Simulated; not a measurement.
```yaml
crystal:
  periodic: [false, false, false]
  atoms:
    - {symbol: Hf, position_ang: [0.062122, 0.289104, -0.141011]}
    - {symbol: C, position_ang: [0.295273, 0.343098, 2.415574]}
    - {symbol: C, position_ang: [1.647282, 0.434277, 3.058068]}
    - {symbol: C, position_ang: [-0.544729, 1.440525, 2.040005]}
    - {symbol: C, position_ang: [-1.742748, 0.924282, 1.467675]}
    - {symbol: C, position_ang: [-1.655585, -0.504432, 1.486891]}
    - {symbol: C, position_ang: [-0.405961, -0.856495, 2.076178]}
    - {symbol: H, position_ang: [2.271520, -0.441572, 2.794315]}
    - {symbol: H, position_ang: [1.556607, 0.468916, 4.164823]}
    - {symbol: H, position_ang: [2.180384, 1.347010, 2.728243]}
    - {symbol: H, position_ang: [-0.290595, 2.500400, 2.158231]}
    - {symbol: H, position_ang: [-2.586628, 1.517290, 1.093502]}
    - {symbol: H, position_ang: [-2.422662, -1.205969, 1.135986]}
    - {symbol: H, position_ang: [-0.029090, -1.874310, 2.229105]}
    - {symbol: C, position_ang: [-0.981316, -0.932523, -2.126176]}
    - {symbol: C, position_ang: [-1.195800, -2.417832, -2.112150]}
    - {symbol: C, position_ang: [-1.905800, 0.069548, -1.699364]}
    - {symbol: C, position_ang: [-1.326150, 1.355908, -1.928908]}
    - {symbol: C, position_ang: [-0.040777, 1.155511, -2.516177]}
    - {symbol: C, position_ang: [0.177044, -0.246982, -2.621968]}
    - {symbol: H, position_ang: [-0.254235, -2.955185, -1.886973]}
    - {symbol: H, position_ang: [-1.561531, -2.768188, -3.101099]}
    - {symbol: H, position_ang: [-1.950126, -2.714605, -1.357014]}
    - {symbol: H, position_ang: [-2.903229, -0.123474, -1.284342]}
    - {symbol: H, position_ang: [-1.788597, 2.325755, -1.705348]}
    - {symbol: H, position_ang: [0.665916, 1.942096, -2.801662]}
    - {symbol: H, position_ang: [1.082388, -0.732594, -3.005168]}
    - {symbol: C, position_ang: [1.464202, 1.999241, -0.092698]}
    - {symbol: C, position_ang: [2.315731, 2.899689, -0.037744]}
    - {symbol: H, position_ang: [3.070921, 3.675215, 0.000467]}
    - {symbol: C, position_ang: [1.467712, -1.424009, -0.144078]}
    - {symbol: C, position_ang: [2.295738, -2.347909, -0.143379]}
    - {symbol: H, position_ang: [3.032719, -3.141784, -0.143792]}
basis:
  gaussian: {orbitals: def2-SVPD, fitting: {mean_field: def2-universal-jkfit}}
magnetization: {spin_polarized: true, initial_magnetization: 2}
hamiltonian: {xc: {name: BLYP}, dispersion: d3bjatm}
scf: {lower_state_search: off}
output: {forces: true}
```

```sh
$ dft run in.yaml --threads 2 --pin off --events-out ev --progress --plain --max-ram 32768MiB --backend cuda --devices 0, --max-vram 18GiB
```

Shortened log:

```
Functional definition: BLYP
1715 factors; integrals over basis functions are off by at most 2.3e-1 eV
mean field evaluation 1: about -18095.3052 eV, gradient 8.5e1 eV
mean field evaluation 2: about -17979.8036 eV, gradient 1.6e2 eV
mean field evaluation 4: about -18122.1760 eV, gradient 4.3e1 eV
mean field evaluation 8: about -18134.3418 eV, gradient 6.7e0 eV
mean field evaluation 16: about -18134.7215 eV, gradient 2.8e-1 eV
mean field evaluation 32: about -18134.7222 eV, gradient 3.8e-5 eV
mean field -18134.72219059 eV, -666.4387483480 hartree, gradient 4.3e-6 eV, S^2 2.005564; 0 other end points of the search recorded, 0 dependent functions left out
reference -18134.72285064 eV, -666.4387726044 hartree; 63, 61 occupied and 420, 422 virtual orbitals, 1715 factors
Total energy: -18137.30639292 eV, -666.5337160319 hartree
Atom 0 at     0.062122     0.289104    -0.141011 Å, force     0.128357    -0.094058    -0.079317 eV/Å
Atom 1 at     0.295273     0.343098     2.415574 Å, force     0.766600     0.103621     0.188449 eV/Å
Atom 2 at     1.647282     0.434277     3.058068 Å, force     0.183855     0.015205     0.011534 eV/Å
Atom 3 at    -0.544729     1.440525     2.040005 Å, force    -0.565634     0.943525    -0.335373 eV/Å
Atom 4 at    -1.742748     0.924282     1.467675 Å, force    -0.122363     0.717143     0.277700 eV/Å
Atom 5 at    -1.655585    -0.504432     1.486891 Å, force    -0.001674    -0.832178     0.387381 eV/Å
Atom 6 at    -0.405961    -0.856495     2.076178 Å, force    -0.655526    -1.017160    -0.350844 eV/Å
Atom 7 at     2.271520    -0.441572     2.794315 Å, force    -0.096238     0.095562     0.048186 eV/Å
Atom 8 at     1.556607     0.468916     4.164823 Å, force    -0.006011    -0.005600     0.012218 eV/Å
Atom 9 at     2.180384     1.347010     2.728243 Å, force    -0.088378    -0.117047     0.077445 eV/Å
Atom 10 at    -0.290595     2.500400     2.158231 Å, force    -0.050116    -0.161809     0.006319 eV/Å
Atom 11 at    -2.586628     1.517290     1.093502 Å, force     0.102743    -0.082529     0.064110 eV/Å
Atom 12 at    -2.422662    -1.205969     1.135986 Å, force     0.102052     0.088523     0.060208 eV/Å
Atom 13 at    -0.029090    -1.874310     2.229105 Å, force    -0.070118     0.147612     0.000046 eV/Å
Atom 14 at    -0.981316    -0.932523    -2.126176 Å, force     0.327657    -0.472688     0.086039 eV/Å
Atom 15 at    -1.195800    -2.417832    -2.112150 Å, force    -0.055496    -0.251177    -0.071650 eV/Å
Atom 16 at    -1.905800     0.069548    -1.699364 Å, force    -0.445482    -0.083733     0.298742 eV/Å
Atom 17 at    -1.326150     1.355908    -1.928908 Å, force     0.150712     0.876134    -0.275828 eV/Å
Atom 18 at    -0.040777     1.155511    -2.516177 Å, force    -0.266827     0.895421    -0.020078 eV/Å
Atom 19 at     0.177044    -0.246982    -2.621968 Å, force     0.248287    -0.748063    -0.186909 eV/Å
Atom 20 at    -0.254235    -2.955185    -1.886973 Å, force    -0.073468     0.057273    -0.015599 eV/Å
Atom 21 at    -1.561531    -2.768188    -3.101099 Å, force     0.014548    -0.032875     0.060082 eV/Å
Atom 22 at    -1.950126    -2.714605    -1.357014 Å, force     0.065426     0.039098    -0.057902 eV/Å
Atom 23 at    -2.903229    -0.123474    -1.284342 Å, force     0.106030     0.028727    -0.112381 eV/Å
Atom 24 at    -1.788597     2.325755    -1.705348 Å, force     0.082268    -0.124515    -0.057256 eV/Å
Atom 25 at     0.665916     1.942096    -2.801662 Å, force    -0.104604    -0.095324     0.002234 eV/Å
Atom 26 at     1.082388    -0.732594    -3.005168 Å, force    -0.141744     0.072400     0.001536 eV/Å
Atom 27 at     1.464202     1.999241    -0.092698 Å, force    -0.508531    -1.106199    -0.044310 eV/Å
Atom 28 at     2.315731     2.899689    -0.037744 Å, force     0.869072     1.057187     0.030675 eV/Å
Atom 29 at     3.070921     3.675215     0.000467 Å, force    -0.120958    -0.078080    -0.000248 eV/Å
Atom 30 at     1.467712    -1.424009    -0.144078 Å, force    -0.469839     1.147476     0.005807 eV/Å
Atom 31 at     2.295738    -2.347909    -0.143379 Å, force     0.806653    -1.076737    -0.014150 eV/Å
Atom 32 at     3.032719    -3.141784    -0.143792 Å, force    -0.111253     0.094866     0.003133 eV/Å
Dipole moment:    -0.476182    -0.038820     0.107277 e Å
Checks for a lower state left out: stability, starts, cluster_reference, orbital_swaps, neighbouring_geometries, increment
```

It took 20 s on 2 threads of AMD EPYC 7R13 on a shared host and a share (18 GiB) of an NVIDIA H100 80GB HBM3.

In the def2 sets Hf takes a core potential; there is no spin–orbit coupling.
